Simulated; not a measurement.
Reactions of FGaH₂SSe, SMILES `[F][Ga]([SH])[SeH]`.

Program: an electronic-structure code. Geometries: PBE0-D4/def2-TZVP. ΔE: electronic, gas phase. CCSD(T)/CBS adds triple-zeta CCSD(T) − MP2 to the extrapolated MP2 energy (def2 sets, frozen cores). This one scheme is used for every species. Functionals use def2-TZVPP. B3LYP here is the variant with VWN-RPA as its local correlation; programs differ in this. def2 core potentials past Kr. For Ga, Se, Te outer-core shells are correlated without core-valence functions, which leaves a few kJ/mol of doubt a bond. Scalar relativity is left out up to krypton. Each species was taken in one conformer, which may not be the lowest.

```
                                                                    reaction  CCSD(T)/CBS(def2) (eV)
                   `[F][Ga]([SH])[SeH]` + CH₃OH → `C[O][Ga]([F])[SH]` + H₂Se                    0.54
                `[F][Ga]([SH])[SeH]` + `OPO` → `OP(O)[SeH]` + `[F][GaH][SH]`                    0.76
                     `[F][Ga]([SH])[SeH]` + HCl → `[F][Ga]([SH])[Cl]` + H₂Se                       ?
            `[F][Ga]([SH])[SeH]` + `C=CCN` → `C=C([SeH])CN` + `[F][GaH][SH]`                    1.29
          `[F][Ga]([SH])[SeH]` + `OC1CC1` → `OC1([SeH])CC1` + `[F][GaH][SH]`                       ?
         `[F][Ga]([SH])[SeH]` + `C=C=CF` → `C=C=C[SeH]` + `[F][Ga]([F])[SH]`                   -0.27
`[F][Ga]([SH])[SeH]` + `C=C(F)[SiH3]` → `C=C(F)[SiH2][SeH]` + `[F][GaH][SH]`                    0.38
  `[F][Ga]([SH])[SeH]` + `[SiH3][TeH]` → `[SeH][SiH2][TeH]` + `[F][GaH][SH]`                    0.38
```

(1) Fill in the missing values. (Best estimate.)

Largest T1 diagnostic: 0.014, for `[F][Ga]([F])[SH]`.

Answers

(1) Computed: `[F][Ga]([SH])[SeH]` + HCl → `[F][Ga]([SH])[Cl]` + H₂Se: -0.05 eV; `[F][Ga]([SH])[SeH]` + `OC1CC1` → `OC1([SeH])CC1` + `[F][GaH][SH]`: +1.38 eV.

Wall-clock times of runs on species here (2 to 12 atoms): PBE0-D4/def2-TZVPP single point (20 runs), 0.2 to 4.7 s each on 2 to 4 threads; PBE0-D4/def2-TZVP vibrational analysis (17 runs), 1.5 s to 2.7 min each on 2 to 4 threads, plus one NVIDIA H100 GPU for 2 of the runs. They ran on various AMD EPYC, Arm Neoverse and Intel Xeon processors (where recorded). Some hosts and some GPUs were shared, and the program was a development build.
